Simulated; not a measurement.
Consider the formal exchange of groups at a Y–N bond: `[NH2][Y]([OH])[OH]` + CH₄ → `[CH3][Y]([OH])[OH]` + NH₃.

Program: an electronic-structure code. Geometries: PBE0-D4/def2-TZVP. ΔE: electronic, gas phase. CCSD(T)/CBS is the MP2 limit (def2-TZVPP, def2-QZVPP) plus CCSD(T) − MP2 in def2-TZVPP, frozen cores. This one scheme is used for every species. Functionals use def2-TZVPP. def2 core potentials past Kr. For Y outer-core shells are correlated without core-valence functions, which leaves a few kJ/mol of doubt a bond. One conformer a species, not always the lowest.

`[NH2][Y]([OH])[OH]`:

```xyz
8

N     1.155    0.751   -1.130
Y    -0.241   -0.157    0.233
O     0.185   -2.046    0.845
O    -1.843    0.966    0.775
H     1.097    1.680   -1.530
H     2.002    0.337   -1.499
H     0.275   -2.923    1.203
H    -2.629    1.391    1.103
```

CH₄:

```xyz
5

C     0.000    0.000    0.000
H     0.692    0.431    0.723
H    -0.369   -0.954    0.375
H     0.515   -0.157   -0.947
H    -0.838    0.680   -0.150
```

`[CH3][Y]([OH])[OH]`:

```xyz
9

C    -1.288    0.297   -1.053
Y     0.358   -0.245    0.576
O     0.786    1.211    1.909
O     1.540   -1.823    0.129
H    -0.839    0.816   -1.912
H    -1.794   -0.583   -1.474
H    -2.075    0.966   -0.680
H     1.116    1.855    2.529
H     2.196   -2.495   -0.024
```

NH₃:

```xyz
4

N    -0.029   -0.022   -0.279
H    -0.925   -0.013    0.192
H     0.501   -0.794    0.106
H     0.453    0.829   -0.018
```

```csv
species,PBE-D4 energy (Eh)
`[NH2][Y]([OH])[OH]`,-245.97891
CH₄,-40.46517
`[CH3][Y]([OH])[OH]`,-229.88563
NH₃,-56.51101
```

(1) Work out ΔE.

Largest T1 diagnostic among the species: 0.014.

## Answers

(1) ΔE = (-229.88563) + (-56.51101) − (-245.97891) − (-40.46517) = 0.04744 Eh = +124.6 kJ/mol. CCSD(T)/CBS gives +124.7 kJ/mol.

At CCSD(T), def2-SVP lies +17.7 kJ/mol from the extrapolated value and def2-TZVPP +0.1 kJ/mol. Leaving LDA and LC-ωPBE aside and taking each functional with its dispersion term where it has one, the values, not all of them listed here, spread over 8.1 kJ/mol, from HSE06-D4 to BLYP-D4.

Wall-clock times of runs on species here (4 to 9 atoms): BLYP-D4/def2-TZVPP single point (4 runs), 0.25 to 2.1 s each on 2 to 4 threads; PBE-D4/def2-TZVPP single point (4 runs), 0.3 to 2.3 s each on 2 to 4 threads; CCSD(T)/def2-SVP single point (4 runs), 0.2 to 6 s each on 2 to 4 threads; CCSD(T)/def2-QZVPP single point (2 runs), 4.8 to 10 s each on 2 threads; PBE0-D4/def2-TZVP relaxation (4 runs), 0.85 to 35 s each on 2 to 4 threads; CCSD(T)/def2-TZVPP single point (4 runs), 0.55 s to 2 min each on 2 to 4 threads. They ran on AMD EPYC 7R13 or Arm Neoverse V1 (where recorded). Some hosts were shared with other jobs. The program was a development build.
